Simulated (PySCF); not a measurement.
SeF3, SMILES F[Se+](F)F, charge +1. Heavy atoms are numbered as in [Se+:1]([F:2])([F:3])[F:4].

Geometry optimised at r2SCAN-D4/def2-SVP. The spin state was assumed, not searched. The isomer is the one that the SMILES or the coordinates give; other isomers of the formula were not compared.

These are B3LYP/def2-TZVPD (PySCF) values and carry that method's errors.

Mulliken values depend strongly on the basis, most of all with diffuse functions as here. ESP charges are fitted to the potential on shells at 1.4 to 2.0 van der Waals radii. Atomic charges (e), one atom of each kind:

```tsv
atom	ESP fit	Mulliken	IAO	meta-Löwdin
Se1	1.19	1.57	2.07	?
F2	-0.06	-0.19	-0.36	?
```

Question: Fill in the missing entries. (The exact figures need the calculation; the answer reports its results.)

Answer: 
- Se1, meta-Löwdin: 1.99
- F2, meta-Löwdin: -0.33
